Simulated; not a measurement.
Reaction (formal exchange of groups at a B–C bond): `B[CH2][SnH3]` + `CCF` → `BF` + `CC[CH2][SnH3]`

Gas-phase electronic energies from the program, PBE0-D4/def2-TZVP geometries. CCSD(T)/CBS is the MP2 limit (def2-TZVPP, def2-QZVPP) plus CCSD(T) − MP2 in def2-TZVPP, frozen cores. This one scheme is used for every species. Functionals use def2-TZVPP. B3LYP here is the variant with VWN-RPA as its local correlation; programs differ in this. def2 core potentials past Kr. For Sn outer-core shells are correlated without core-valence functions, which leaves a few kJ/mol of doubt a bond. One conformer a species, not always the lowest.

(1) Is it downhill or uphill in electronic energy at CCSD(T)/CBS, and by how much? (Estimate.)

(2) What do these levels give: B3LYP-D4, ωB97M-V, B2PLYP, PBE, MP2/def2-QZVPP, MP2/CBS(def2)? (An estimate is asked.)

Largest T1 diagnostic among the species: 0.013.

## Answers

(1) The calculation gave: Downhill: ΔE = -137.2 kJ/mol.

(2) Computed: B3LYP-D4 -132.4, ωB97M-V -131.9, B2PLYP -135.5, PBE -121.5, MP2/def2-QZVPP -144.5, MP2/CBS(def2) -143.6 kJ/mol.

From PBE to PBE0 (25 % exact exchange), in def2-TZVPP and without D4, ΔE moves by −4.1 kJ/mol. The D4 term adds −3.7 kJ/mol with B3LYP and −2.3 kJ/mol with PBE0; it sums over pairs of atoms, weighted by their polarisabilities, and B3LYP, whose exchange is more repulsive, gets the larger term.

Wall times of runs on species here (4 to 14 atoms): PBE0-D4/def2-TZVPP single point (4 runs), 0.3 to 3.6 s each; CCSD(T)/def2-TZVPP single point (4 runs), 0.8 s to 6 min each. They ran on 2 to 4 threads of Arm Neoverse V1 (where recorded). Some hosts were shared, so the times are rough. The program was a development build.
